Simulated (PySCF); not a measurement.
C$_{4}$H$_{8}$OSi, singlet, geometry from GFN2-xTB; PBE0/6-31G, ddCOSMO(dimethylsulfoxide) (PySCF).

The PySCF input:
```python
from pyscf import gto, scf, dft, solvent

mol = gto.M(
    atom='''
Si    0.230418   -0.535710   -0.432398
O     0.839305    0.265017   -1.717908
C    -1.509042    0.044888    0.013221
C    -2.168498    1.013117   -0.603349
C     1.351899   -0.328502    1.076012
C     0.957838   -0.060070    2.310818
H     0.241150   -1.906322   -0.938973
H     0.954396    1.211361   -1.708891
H    -2.005429   -0.467021    0.828283
H    -1.735842    1.553644   -1.430943
H    -3.168690    1.311669   -0.325646
H     2.415112   -0.454877    0.900526
H    -0.082816    0.076710    2.556875
H     1.648648    0.038036    3.135397
''',
    basis='6-31g',
    charge=0,
    spin=0,
    verbose=4,
)

mf = dft.RKS(mol)
mf.xc = 'pbe0'
mf = mf.ddCOSMO()
mf.with_solvent.eps = 46.826
mf.kernel()
```

The log (banner, timings and long lists left out):

```
PySCF version 2.14.0

[INPUT] verbose = 4
[INPUT] num. atoms = 14
[INPUT] num. electrons = 54
[INPUT] charge = 0
[INPUT] spin (= nelec alpha-beta = 2S) = 0
[INPUT] symmetry False subgroup None
[INPUT] Mole.unit = angstrom
[INPUT] Symbol           X                Y                Z      unit          X                Y                Z       unit  Magmom
[INPUT]  1 Si     0.230418000000  -0.535710000000  -0.432398000000 AA    0.435426914170  -1.012345182191  -0.817113796810 Bohr   0.0
[INPUT]  2 O      0.839305000000   0.265017000000  -1.717908000000 AA    1.586056584978   0.500809548354  -3.246375627199 Bohr   0.0
[INPUT]  3 C     -1.509042000000   0.044888000000   0.013221000000 AA   -2.851676090466   0.084826026279   0.024984069093 Bohr   0.0
[INPUT]  4 C     -2.168498000000   1.013117000000  -0.603349000000 AA   -4.097867321667   1.914513662141  -1.140164367530 Bohr   0.0
[INPUT]  5 C      1.351899000000  -0.328502000000   1.076012000000 AA    2.554718858073  -0.620778811372   2.033367986746 Bohr   0.0
[INPUT]  6 C      0.957838000000  -0.060070000000   2.310818000000 AA    1.810051491701  -0.113515848303   4.366813143715 Bohr   0.0
[INPUT]  7 H      0.241150000000  -1.906322000000  -0.938973000000 AA    0.455707454939  -3.602426485233  -1.774401808361 Bohr   0.0
[INPUT]  8 H      0.954396000000   1.211361000000  -1.708891000000 AA    1.803547054380   2.289140527979  -3.229335966734 Bohr   0.0
[INPUT]  9 H     -2.005429000000  -0.467021000000   0.828283000000 AA   -3.789711572260  -0.882541784420   1.565228023633 Bohr   0.0
[INPUT] 10 H     -1.735842000000   1.553644000000  -1.430943000000 AA   -3.280265975517   2.935961655074  -2.704090369864 Bohr   0.0
[INPUT] 11 H     -3.168690000000   1.311669000000  -0.325646000000 AA   -5.987956273648   2.478695176082  -0.615381753560 Bohr   0.0
[INPUT] 12 H      2.415112000000  -0.454877000000   0.900526000000 AA    4.563900240151  -0.859592950364   1.701747508050 Bohr   0.0
[INPUT] 13 H     -0.082816000000   0.076710000000   2.556875000000 AA   -0.156499558732   0.144960891015   4.831793484747 Bohr   0.0
[INPUT] 14 H      1.648648000000   0.038036000000   3.135397000000 AA    3.115493195812   0.071877622874   5.925041621783 Bohr   0.0

nuclear repulsion = 278.738862681706
number of shells = 48
number of NR pGTOs = 188
number of NR cGTOs = 74
basis = 6-31g
ecp = {}

******** <class 'pyscf.solvent._attach_solvent.ddCOSMORKS'> ********
method = ddCOSMORKS
initial guess = minao
damping factor = 0
level_shift factor = 0
DIIS = <class 'pyscf.scf.diis.CDIIS'>
diis_start_cycle = 1
diis_space = 8
diis_damp = 0
SCF conv_tol = 1e-09
SCF conv_tol_grad = None
SCF max_cycles = 50
direct_scf = True
direct_scf_tol = 1e-13
XC library pyscf.dft.libxc version 7.1.2
    S. Lehtola, C. Steigemann, M. J. T. Oliveira, and M. A. L. Marques,  SoftwareX 7, 1–5 (2018)
XC functionals = pbe0
    C. Adamo and V. Barone,  J. Chem. Phys. 110, 6158 (1999)
    M. Ernzerhof and G. E. Scuseria,  J. Chem. Phys. 110, 5029 (1999)
radial grids:
    Treutler-Ahlrichs [JCP 102, 346 (1995); DOI:10.1063/1.469408] (M4) radial grids

becke partition: Becke, JCP 88, 2547 (1988); DOI:10.1063/1.454033
pruning grids: <function nwchem_prune>
grids dens level: 3
symmetrized grids: False
atomic radii adjust function: <function treutler_atomic_radii_adjust>
small_rho_cutoff = 0
******** <class 'pyscf.solvent.ddcosmo.ddCOSMO'> ********
lebedev_order = 17 (110 grids per sphere)
lmax = 6
eta = 0.1
eps = 46.826
frozen = False
equilibrium_solvation = False
radial grids:
    Treutler-Ahlrichs [JCP 102, 346 (1995); DOI:10.1063/1.469408] (M4) radial grids

becke partition: Becke, JCP 88, 2547 (1988); DOI:10.1063/1.454033
pruning grids: <function nwchem_prune>
grids dens level: 3
symmetrized grids: False
atomic radii adjust function: <function treutler_atomic_radii_adjust>
Set gradient conv threshold to 3.16228e-05
Initial guess from minao.
tot grids = 168200
tot grids = 168198
ddCOSMO E_diel = -0.000192953018990358
Solvent Energy = -0.000192953018990358
init E= -521.995402673895
  HOMO = -0.3124814725748  LUMO = -0.0781255080700516  gap/eV = 6.37715
ddCOSMO E_diel = -0.013190083094111
Solvent Energy = -0.013190083094111
cycle= 1 E= -521.318056690668  delta_E= 0.677  |g|= 0.731  |ddm|= 3.39
  HOMO = -0.177164299271512  LUMO = 0.0284647677102305  gap/eV = 5.59545
ddCOSMO E_diel = -0.00544401107613518
Solvent Energy = -0.00544401107613518
cycle= 2 E= -521.224197610163  delta_E= 0.0939  |g|= 1.02  |ddm|= 1.57
  HOMO = -0.274130468214981  LUMO = 0.00112254530531608  gap/eV = 7.49002
ddCOSMO E_diel = -0.00929309186345371
Solvent Energy = -0.00929309186345371
cycle= 3 E= -521.427353922916  delta_E= -0.203  |g|= 0.105  |ddm|= 1.02
  HOMO = -0.286598145616155  LUMO = -0.00718940564064607  gap/eV = 7.60310
ddCOSMO E_diel = -0.00900189802429379
Solvent Energy = -0.00900189802429379
cycle= 4 E= -521.429952826647  delta_E= -0.0026  |g|= 0.0247  |ddm|= 0.129
  HOMO = -0.283629197110649  LUMO = -0.00479290398603749  gap/eV = 7.58752
ddCOSMO E_diel = -0.00900977434176491
Solvent Energy = -0.00900977434176491
cycle= 5 E= -521.430101019525  delta_E= -0.000148  |g|= 0.00912  |ddm|= 0.0278
  HOMO = -0.283633771310501  LUMO = -0.00469174392750782  gap/eV = 7.59040
ddCOSMO E_diel = -0.00902201493584526
Solvent Energy = -0.00902201493584526
cycle= 6 E= -521.430123203049  delta_E= -2.22e-05  |g|= 0.00122  |ddm|= 0.00863
  HOMO = -0.283659979594406  LUMO = -0.00471842346196283  gap/eV = 7.59039
ddCOSMO E_diel = -0.00901865922693873
Solvent Energy = -0.00901865922693873
cycle= 7 E= -521.430123630298  delta_E= -4.27e-07  |g|= 0.000127  |ddm|= 0.00138
  HOMO = -0.283650143950589  LUMO = -0.00469806503795112  gap/eV = 7.59067
ddCOSMO E_diel = -0.00901928640492333
Solvent Energy = -0.00901928640492333
cycle= 8 E= -521.430123635203  delta_E= -4.9e-09  |g|= 5.18e-05  |ddm|= 0.000246
  HOMO = -0.283649425703322  LUMO = -0.0047034727858819  gap/eV = 7.59051
ddCOSMO E_diel = -0.00901934446752189
Solvent Energy = -0.00901934446752189
cycle= 9 E= -521.430123635925  delta_E= -7.22e-10  |g|= 1.77e-05  |ddm|= 6.64e-05
  HOMO = -0.283651179043408  LUMO = -0.00470269547082025  gap/eV = 7.59057
ddCOSMO E_diel = -0.0090193814472463
Solvent Energy = -0.0090193814472463
Extra cycle  E= -521.430123635833  delta_E= 9.22e-11  |g|= 2.61e-05  |ddm|= 3.91e-05
converged SCF energy = -521.430123635833
```
